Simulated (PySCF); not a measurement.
Isomers of C6H9N. Level of theory: PySCF, PBE0-D3(BJ)/def2-SVP geometry optimisation, gas phase. Energies are electronic, without zero-point or thermal terms, for one conformer each. No frequencies were run at this level. Point groups hold within 0.08 Å.

Question: Order them by energy at this level, lowest first, and give relative energies in kcal/mol.
A. `[CH2:1]=[C:2]=[C:3]([CH3:4])/[CH:5]=[N:6]/[CH3:7]` with C2–C3–C5–N6 180°
B. `[NH2:1][C@H:2]1[CH:3]=[CH:4][CH:5]=[CH:6][CH2:7]1` with H–N1–C2–C3 176° and -67°, N1–C2–C3–C4 160°, C3–C4–C5–C6 -14°, C5–C6–C7–C2 31°, N1–C2–C7–C6 -170°
C. `[CH2:1]=[C:2]1[CH2:3][C@@H:4]1/[CH:5]=[N:6]/[CH3:7]` with C3–C4–C5–N6 148°

Answer: B (0.0), A (28.9), C (35.0).

As drawn, the lowest has an N–H bond, which the highest lacks; the highest has a three-membered ring and a C=N bond, which the lowest lacks.

```json
{"SMILES": "N[C@H]1C=CC=CC1", "E (Eh)": "-288.22865", "E rel (kcal/mol)": "0.0", "dipole (D)": "1.36", "point group": "C1", "A, B, C (MHz)": "5007, 2461, 1733"}
{"SMILES": "C=C=C(C)/C=N/C", "E (Eh)": "-288.18264", "E rel (kcal/mol)": "28.9", "dipole (D)": "1.12", "point group": "Cs", "A, B, C (MHz)": "5546, 1396, 1140"}
{"SMILES": "C=C1C[C@@H]1/C=N/C", "E (Eh)": "-288.17286", "E rel (kcal/mol)": "35.0", "dipole (D)": "1.36", "point group": "C1", "A, B, C (MHz)": "6825, 1314, 1187"}
```

Run times: 3 timed runs behind this (PBE0-D3(BJ)/def2-SVP geometry optimisation; inputs of 16 atoms) needed 52 to 81 s of wall time each, on one thread of Arm Neoverse N1 (where recorded). Some hosts were shared with other jobs.
